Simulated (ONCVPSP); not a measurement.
## Po: what ONCVPSP 4.0.1 does with a changed input

Command:

```bash
oncvpsp.x < Po.dat > Po.out
```

Input:

```
# ATOM AND REFERENCE CONFIGURATION
# atsym  z   nc   nv     iexc    psfile
  Po 84.00   13    2        4      upf
#
#   n    l    f
    1    0    2.00
    2    0    2.00
    2    1    6.00
    3    0    2.00
    3    1    6.00
    3    2   10.00
    4    0    2.00
    4    1    6.00
    4    2   10.00
    4    3   14.00
    5    0    2.00
    5    1    6.00
    5    2   10.00
    6    0    2.00
    6    1    4.00
#
# PSEUDOPOTENTIAL AND OPTIMIZATION
# lmax
    1
#
#   l,   rc,      ep,       ncon, nbas, qcut
    0    1.60    0.00    4    3    3.60
    1    1.90    0.00    4    7    3.50
#
# LOCAL POTENTIAL
# lloc, lpopt,  rc(5),   dvloc0
    4    3    1.40    0.00
#
# VANDERBILT-KLEINMAN-BYLANDER PROJECTORs
# l, nproj, debl
    0    2    0.60
    1    2    0.70
#
# MODEL CORE CHARGE
# icmod, fcfact, rcfact
    3    4.50    1.50
#
# LOG DERIVATIVE ANALYSIS
# epsh1, epsh2, depsh
   -2.00    5.00    0.02
#
# OUTPUT GRID
# rlmax, drl
    6.00    0.01
#
# TEST CONFIGURATIONS
# ncnf
    4
# nvcnf
#   n    l    f
    2
    6    0    2.00
    6    1    3.00
#
    2
    6    0    2.00
    6    1    2.00
#
    2
    6    0    2.00
    6    1    1.00
#
    2
    6    0    2.00
    6    1    0.00
#
```

This is an input that runs to its end, with one change: nbas of l = 0 set to 3. The unchanged file is no sound one. Note: ghosts flagged at negative energy: s at -83.9 eV; GHOST(+) flagged for p at 33.7 eV. A true bound ghost makes a file unfit for plane-wave use.

Question: How does the run end?

Answer: The program refuses the input: "test_data: must have ncon+3 <= nbas <= ncon+5, l= 0".

```
ONCVPSP  (Optimized Norm-Conservinng Vanderbilt PSeudopotential)
scalar-relativistic version 4.0.1

test_data: must have ncon+3 <= nbas <= ncon+5, l=   0
 for nproj=2
ERROR: test_data found   1 ERROR; stopping
```
